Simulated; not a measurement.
Program: an electronic-structure code. Geometries: PBE0-D4/def2-TZVP. ΔE: electronic, gas phase. CCSD(T)/CBS adds triple-zeta CCSD(T) − MP2 to the extrapolated MP2 energy (def2 sets, frozen cores). This one scheme is used for every species. Each species was taken in one conformer, which may not be the lowest.

`FCC=C=S` + `CC(F)(F)CF` → `CC(F)(F)C(F)CF` + `C=C=S`  (formal exchange of groups at a C–C bond)

```csv
species,CCSD(T)/CBS(def2) energy (Eh)
`FCC=C=S`,-613.46600
`CC(F)(F)CF`,-416.54394
`CC(F)(F)C(F)CF`,-554.98613
`C=C=S`,-475.02456
```

(1) Work out ΔE.

Largest T1 diagnostic among the species: 0.017.

Answers

(1) ΔE = (-554.98613) + (-475.02456) − (-613.46600) − (-416.54394) = -0.00075 Eh = -0.5 kcal/mol.

The D4 term adds −0.8 kcal/mol with B3LYP and −0.4 kcal/mol with PBE0; it sums over pairs of atoms, weighted by their polarisabilities, and B3LYP, whose exchange is more repulsive, gets the larger term. Leaving LDA and LC-ωPBE aside and taking each functional with its dispersion term where it has one, the values, not all of them listed here, spread over 2.1 kcal/mol, from ωB97M-V to BLYP-D4. LDA lies −2.3 kcal/mol from PBE without D4. From BLYP to BHLYP (50 % exact exchange), in def2-TZVPP and without D4, ΔE moves by −1.7 kcal/mol.

B3LYP here is the variant with VWN-RPA as its local correlation; programs differ in this.

Wall times of runs on species here: PBE0-D4/def2-TZVP vibrational analysis (4 runs), 15 s to 4.8 min each. They ran on 2 to 4 threads of various AMD EPYC, Arm Neoverse and Intel Xeon processors, plus one NVIDIA H100 GPU for one of the runs. Shared hosts and GPUs; development build.
